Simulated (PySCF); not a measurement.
C2H5ClFNSi, SMILES [Si@@H](/C=C/F)(N)Cl. Heavy atoms are numbered as in [NH2:1][Si@H:2]([Cl:3])/[CH:4]=[CH:5]/[F:6]. Hydrogens are named by the atom that carries them.

Geometry: ωB97X-D3(BJ)/def2-SVP. The structure was generated by enumeration; whether it is a known compound was not checked. One conformer was computed; it need not be the lowest.

Computed with PBE/def2-TZVP in PySCF.

ESP charges are fitted to the potential on shells at 1.4 to 2.0 van der Waals radii. Atomic charges (e), one atom of each kind:

```json
[
 {"atom": "N1 (NH2)", "meta-Löwdin": "-0.71", "Mulliken": "-0.56", "IAO": "-0.83", "ESP fit": "-0.89"},
 {"atom": "Si2 (SiH)", "meta-Löwdin": "0.86", "Mulliken": "0.45", "IAO": "1.03", "ESP fit": "0.39"},
 {"atom": "Cl3", "meta-Löwdin": "-0.33", "Mulliken": "-0.26", "IAO": "-0.36", "ESP fit": "-0.21"},
 {"atom": "C4 (CH)", "meta-Löwdin": "-0.45", "Mulliken": "-0.26", "IAO": "-0.53", "ESP fit": "-0.28"},
 {"atom": "C5 (CH)", "meta-Löwdin": "0.19", "Mulliken": "0.09", "IAO": "0.18", "ESP fit": "0.02"},
 {"atom": "F6", "meta-Löwdin": "-0.23", "Mulliken": "-0.14", "IAO": "-0.24", "ESP fit": "-0.12"},
 {"atom": "H on N1", "meta-Löwdin": "0.24", "Mulliken": "0.23", "IAO": "0.28", "ESP fit": "0.39"},
 {"atom": "H on Si2", "meta-Löwdin": "-0.10", "Mulliken": "-0.03", "IAO": "-0.13", "ESP fit": "-0.03"},
 {"atom": "H on C4", "meta-Löwdin": "0.15", "Mulliken": "0.13", "IAO": "0.18", "ESP fit": "0.19"},
 {"atom": "H on C5", "meta-Löwdin": "0.13", "Mulliken": "0.11", "IAO": "0.16", "ESP fit": "0.15"}
]
```

Give the Mayer and Wiberg (Löwdin basis) orders of the bonds. (Estimate from the structure and the level; the computed values follow.)


| bond | Mayer | Wiberg |
|---|---|---|
| N1–Si2 | 1.24 | 1.58 |
| Si2–Cl3 | 1.11 | 1.73 |
| Si2–C4 | 1.01 | 1.12 |
| C4–C5 | 1.83 | 2.10 |
| C5–F6 | 1.10 | 1.80 |
